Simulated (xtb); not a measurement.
xtb input:

```bash
xtb mol.xyz --gfn 1 --sp --chrg 0 --uhf 1
```
mol.xyz:
```
19

C      1.44481830     1.47213050     0.11180161
N      1.05114185     0.24173269     0.58734815
C      1.90022018    -0.42155279     1.57043572
C      0.04897593    -0.53578782     0.00304055
O      0.07660562    -1.75465207     0.08622502
N     -0.91960809     0.14969349    -0.70777373
C     -1.56418410     1.33707625    -0.15851492
C     -1.81061923    -0.68034518    -1.50335204
H      1.05707365     1.81628963    -0.83050742
H      2.28955846     1.94174646     0.58518564
H      1.33132520    -1.19436104     2.07730205
H      2.24392247     0.31993229     2.29133451
H      2.76555914    -0.88615791     1.09213036
H     -2.48229143     1.06152145     0.37429914
H     -1.83025914     2.02395239    -0.96458158
H     -0.90363301     1.85504909     0.52863480
H     -1.24368417    -1.46930764    -1.98855857
H     -2.28447353    -0.05331889    -2.25983246
H     -2.59194510    -1.14723819    -0.89269291
```

Task: Which total energy does the run end on?

Result: -27.52198 Eh (GFN1-xTB).
